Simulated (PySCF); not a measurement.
**NMR data sheet: 3-Fluoropyridine**

| Property | Result |
| --- | --- |
| Formula | C5H4FN |
| SMILES | Fc1cccnc1 |
| Point group of the computed structure | Cs |
| Degrees of unsaturation | 4 |
| Carbon signals | 5 |
| Proton signals | 4 |

Bonds (- single, = double, # triple, : aromatic): F1-C2 1.336 Å, C2:C3 1.379 Å, C3:C4 1.385 Å, C4:C5 1.387 Å, C5:N6 1.328 Å, N6:C7 1.326 Å, C7:C2 1.384 Å. C3 carries H8; C4 carries H9; C5 carries H10; C7 carries H11.

- σ from GIAO-B97-2/pcSseg-2
- geometry: PBE0-D3(BJ)/def2-TZVP
- program: PySCF 2.14
- one computed conformer, non-relativistic Hamiltonian, gas phase

Scale: TMS for ¹H and ¹³C; ¹⁹F against CFCl3; ¹⁵N vs NH3 (reference shieldings calculated alike).

```tsv
carbon	δC, type	δH (multiplicity)	HMBC from (2–3 bonds)	span of the C tensor (ppm)
C2	169.2, C	–	H11, H8, H9	162
C3	127.9, CH	7.49 (m)	H11, H10, H9	204
C4	129.7, CH	7.40 (m)	H10, H8	226
C5	152.8, CH	8.72 (d)	H11, H8, H9	224
C7	146.3, CH	8.81 (m)	H10, H8	191
```

Other nuclei:
| atoms | nucleus | environment | δ (ppm) | σ (ppm) |
| --- | --- | --- | --- | --- |
| F1 | ¹⁹F | aryl fluorine | -131.1 | 307.0 |
| N6 | ¹⁵N | pyridine-type ring nitrogen | 363.5 | -101.7 |

1. Carbon types of the structure: 1 × C, 4 × CH, which accounts for all hydrogens.
2. δC 169.2: aromatic carbon bearing fluorine; the electronegative substituent deshields the carbon that carries it.
3. δC 152.8, 146.3: aromatic CH next to a ring nitrogen; the adjacent pyridine-type nitrogen withdraws density from it.
4. δC 129.7, 127.9: aromatic CH; the aromatic region.
5. δH 8.81, 8.72: hydrogen on an aromatic CH next to a ring nitrogen; ring current plus the neighbouring ring nitrogen.
6. δH 7.49, 7.40: hydrogen on an aromatic CH; the ring current deshields protons in the ring plane.

Splittings by ¹⁹F in the carbon and heteronuclear signals aren't shown, as no couplings were computed. Shifts are as computed. Against solution values, carbons near 30 ppm lie about +3 ppm off and those near 130 ppm about +7 ppm. Of 1211 compounds with measured shifts, 218 miss one by over three times the rms of a fit or turn the order of signals round; such compounds aren't used in these exercises. Unscaled 19F shifts against computed CFCl3 carry errors that often reach 10 to 50 ppm. Experimental scales use liquid or dissolved standards, which lie at an offset from isolated NH3 (liquid NH3: subtract about 20 ppm). Unscaled 15N shifts of sp2 nitrogen come out 20 to 40 ppm too high even then. Multiplicities follow the n + 1 count of equivalent neighbours, as no J values were calculated; m marks all less simple cases, F and P coupling included.

Timing: the B97-2/pcSseg-2 NMR shielding run behind this (11 atoms in its input) needed 29 s on one thread of Arm Neoverse V2, with a peak memory of 1.2 GiB. The host was shared with other jobs, which can slow a run.
